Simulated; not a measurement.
Reactions of `O[SiH](O)CCl`.

Isolated molecules relaxed with PBE0-D4/def2-TZVP; ΔE leaves out vibrations. CBS: MP2 limit from def2 TZ/QZ plus the TZ coupled-cluster correction, frozen cores. This one scheme is used for every species, atoms too. Functionals use def2-TZVPP. Open shells (•) are unrestricted, without spin–orbit coupling. Spin–orbit coupling would lower the free atoms: a little for C, Cl, O, Si. Each species was taken in one conformer, which may not be the lowest.

```
                                                         reaction  CCSD/CBS(def2) (eV)  PBE0-D4 (eV)  ωB97X-V (eV)
                      `O[SiH](O)CCl` + H₂S → `O[SiH](O)S` + `CCl`                -0.67         -0.71         -0.67
    `O[SiH](O)CCl` + `O[SiH](F)S` → `O[SiH](O)S[SiH](O)F` + `CCl`                -0.82         -0.90         -0.84
                                `O[SiH](O)CCl` → `CCl` + `O[Si]O`                 1.36          1.41          1.42
`O[SiH](O)CCl` + `O[Si](O)(F)F` → `O[SiH](O)O[Si](O)(F)F` + `CCl`                -1.53         -1.44         -1.49
                         `O[SiH](O)CCl` + H₂ → `O[SiH2]CCl` + H₂O                 0.93          0.91          0.96
                    `O[SiH](O)CCl` → C• + Cl• + 5 H• + 2 O• + Si•                38.08         38.22         38.56
    `O[SiH](O)CCl` + `O[SiH](O)F` → `O[SiH](O)O[SiH](O)F` + `CCl`                -1.48         -1.38         -1.44
                      `O[SiH](O)CCl` + H–F → `O[SiH](F)CCl` + H₂O                -0.46         -0.44         -0.47
                         `O[SiH](O)CCl` → `[CH2][SiH](O)O`• + Cl•                 3.52          3.64          3.68
```

**Question.** Give the CCSD(T)/CBS values in the same order. (Estimate.)

**Answer.** Computed: -0.67, -0.85, 1.37, -1.50, 0.95, 38.68, -1.45, -0.45, 3.67 eV.

Largest T1 diagnostic: 0.015, for `O[Si]O`.

Wall-clock times of runs on species here (2 to 12 atoms): PBE0-D4/def2-TZVPP single point (17 runs), 0.05 to 14 s each on 2 to 4 threads, plus one NVIDIA H100 GPU for 3 of the runs; PBE0-D4/def2-TZVP vibrational analysis (12 runs), 0.15 s to 2.3 min each on 2 to 4 threads. They ran on various AMD EPYC and Arm Neoverse processors (where recorded). Some hosts and some GPUs were shared, so the times are rough. The program was a development build.
